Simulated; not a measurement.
All-electron atom: C3+ in 1s1 2s1 3d1 (not the ground configuration). Method: non-relativistic Kohn-Sham, r2SCAN, spin-polarised, spherical densities, point nucleus; open shells are filled with parallel spins first; meta-GGA in the generalised Kohn-Sham scheme; computed with a radial shooting solver on a logarithmic mesh with Libxc functionals.

Unscreened Slater integrals over Kohn-Sham orbitals (eV). They are taken over the spin-up orbitals. Empty in this configuration: 2p.

integral,value
"F0(3d,3d)",9.9966
"F2(3d,3d)",5.1628
"F4(3d,3d)",3.3390
"F0(3d,2s)",12.553
"G2(3d,2s)",3.1787
"F0(3d,1s)",13.092
"G2(3d,1s)",0.053207
"F0(3d,2p)",12.672
"F2(3d,2p)",3.8326
"G1(3d,2p)",3.5612
"G3(3d,2p)",2.0572
"F0(2s,2s)",21.863
"F0(2s,1s)",30.444
"G0(2s,1s)",2.7428
"F0(2s,2p)",22.974
"G1(2s,2p)",13.458
"F0(1s,1s)",101.66
"F0(1s,2p)",33.678
"G1(1s,2p)",5.4956
"F0(2p,2p)",24.678
"F2(2p,2p)",11.755

Derived for the open shells (J is the average intra-shell exchange parameter used in DFT+U). 3d: Racah B = F2/49 - 5 F4/441 = 0.06751 eV, C = 35 F4/441 = 0.2650 eV, C/B = 3.93, F4/F2 = 0.647, J = (F2 + F4)/14 = 0.6073 eV.

Cost: the run behind this took 0.05 s on one thread (processor not recorded).
